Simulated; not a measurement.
The numbers below are computed, except where a source is named.
No13+, 89 electrons, occupied as [Hg] 5f7 6p2.

Code: a radial shooting solver on a logarithmic mesh with Libxc functionals. Model: scalar-relativistic Kohn-Sham, LDA (Slater exchange, VWN5 correlation), spin-polarised, spherical densities, finite nucleus; open shells are filled with parallel spins first (spin-orbit coupling, left out, can overturn this in heavy ions); Fermi nuclear charge, rms radius 5.9 fm (estimated from 0.836 A^(1/3) + 0.57 fm).

Energy parts (Ry):
| part | energy |
|---|---|
| total | -72948.4259 |
| kinetic | 90138.7036 |
| electron-nucleus | -187102.1983 |
| Hartree | 25104.0776 |
| exchange-correlation | -1089.0088 |

Orbitals (lengths in bohr, moments of r in powers of bohr):
orbital,occ.,eigenvalue (Ry),<r^2>
1s up,1,-11030.93,0.0001929
1s down,1,-11030.92,0.0001929
2s up,1,-2164.266,0.002841
2s down,1,-2164.250,0.002841
2p up,3,-1727.589,0.002708
2p down,3,-1727.571,0.002707
3s up,1,-577.4959,0.01827
3s down,1,-577.3765,0.01826
3p up,3,-459.0412,0.02053
3p down,3,-458.9149,0.02052
3d up,5,-372.1365,0.01727
3d down,5,-372.0313,0.01727
4s up,1,-168.8161,0.08245
4s down,1,-168.7232,0.08245
4p up,3,-130.2576,0.09942
4p down,3,-130.1688,0.09937
4d up,5,-97.15773,0.1072
4d down,5,-97.05993,0.1071
4f up,7,-64.14292,0.1002
4f down,7,-64.01397,0.1000
5s up,1,-53.05217,0.3289
5s down,1,-52.69788,0.3274
5p up,3,-40.42620,0.4224
5p down,3,-40.00527,0.4202
5d up,5,-28.71938,0.5439
5d down,5,-28.25159,0.5409
6s up,1,-20.81849,1.259
6s down,1,-20.31829,1.268
5f up,7,-17.57744,0.7984
5f down,0,-17.07496,0.7981
6p up,2,-16.84962,1.660
6p down,0,-16.39748,1.687

The highest occupied level is 6p up at -229.25 eV. The configuration is held as typed, so some empty levels lie below it. The density falls to 0.001 e/bohr^3 at r = 2.34 bohr. For comparison, the ionisation energy in NIST's Atomic Spectra Database is 267 eV (theoretical). In exact Kohn-Sham theory the highest level is minus the ionisation energy, but local and semilocal functionals leave it too shallow, through self-interaction and a potential that decays too fast; potentials with the right tail come closer.

Cost: the calculation behind this took 0.3 s of wall time on one thread (processor not recorded).
